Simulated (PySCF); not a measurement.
Input of a run (PBE0-D3(BJ)/def2-SVP geometry optimisation, gas phase, def2 core potentials past Kr (PySCF 2.14.0)), started from GFN2-xTB:
```
{"job": {"xc": "PBE0", "basis": "def2-SVP", "d3": "d3bj", "grid": 1, "maxiter": 30, "shake": 0.03, "kind": "geom"}, "charge": 0, "multiplicity": 1}
Ru     0.061780    -0.077560     0.013510
H     -0.006340    -0.011560     1.534460
H     -0.075280    -0.013450    -1.565330
C      1.989710     0.003300    -0.018210
O      3.020870    -0.023020    -0.039610
C     -1.900580     0.019770     0.013750
O     -2.999140     0.005090     0.036490
C      0.048950     1.904710    -0.026630
O     -0.003990     3.043590     0.035890
C     -0.009270    -1.897850     0.028160
O     -0.028670    -3.038520     0.018410
```

Output (energies in Eh, forces in Eh/bohr):
```
step   0  E = -548.60657404  max force = 0.368780
step   1  E = -548.65524637  max force = 0.096792
step   2  E = -548.65833677  max force = 0.016133
step   3  E = -548.66009367  max force = 0.017136
step   4  E = -548.66057925  max force = 0.002409
step   5  E = -548.66062674  max force = 0.001712
step   6  E = -548.66065361  max force = 0.000880
step   7  E = -548.66066124  max force = 0.000519
step   8  E = -548.66066195  max force = 0.000216
optimisation converged
```

Task: Summarise the run.

Result: The energy falls by 33.9 kcal/mol over 9 energy and gradient evaluations, the largest force component goes from 0.3688 to 2.2e-04 Eh/bohr, and the atoms move by 0.076 Å rms after alignment. The bond that changes most is Ru1–H2 (ends: ruthenium bonded to 4 C and 2 H; hydrogen on ruthenium), which lengthens by 0.143 Å. Bonds longer at the end by more than 0.005 Å: 5 of 10; shorter: 2. Among the angles that change most is H2–Ru1–H3, from 171.1° to 179.9°. The energy never rose by more than 1e-6 Eh on the way. The first step brought 90 % of the lowering.

Task: What are the final bond lengths?

Result: Ru1–H2 1.667 Å, Ru1–H3 1.667 Å, Ru1–C4 1.935 Å, Ru1–C6 1.935 Å, Ru1–C8 1.935 Å, Ru1–C10 1.935 Å, C4–O5 1.137 Å, C6–O7 1.137 Å, C8–O9 1.137 Å, C10–O11 1.137 Å. Numbering counts from 1 in the input's order; the species is trans-RuH2(CO)4, `[H][Ru]([H])(<-[C-]#[O+])(<-[C-]#[O+])(<-[C-]#[O+])<-[C-]#[O+]`.

The run used 153 basis functions and 76 SCF cycles in all.

Stationary, but not proved a minimum.

Timing: the PBE0-D3(BJ)/def2-SVP geometry optimisation behind this (11 atoms in its input) took 1.9 min on one thread of Arm Neoverse V2, with a peak memory of 0.57 GiB. The host was shared with other jobs.
